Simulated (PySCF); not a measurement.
PySCF was given this input:
```python
from pyscf import gto, scf, dft

mol = gto.Mole()
mol.atom = '''
    Cl   -0.00000000   -0.00000000   -1.22009331
    Cl    0.00000000    0.00000000    1.22009331
'''
mol.basis = 'def2-svp'
mol.spin = 2
mol.verbose = 5
mol.build()

mf = dft.UKS(mol)
mf.xc = 'b3lyp'
mf = mf.density_fit(auxbasis='def2-universal-jkfit')
mf.kernel()
```

Problem. What does this run give for the Mulliken (on the basis functions themselves) charges in atom order, number of basis functions, nuclear repulsion energy, total energy, <S^2>, dipole moment?

Solution. 
The Mulliken (on the basis functions themselves) charges in atom order is Cl1 0.00, Cl2 0.00 and the number of basis functions comes out as 36. The nuclear repulsion energy is 62.6723 Eh, the total energy comes out as -920.037522 Ha and the <S^2> comes out as 2.003. The dipole moment comes out as 0.00 D.

These values belong to the state on which the SCF converged, which isn't shown to be the lowest.
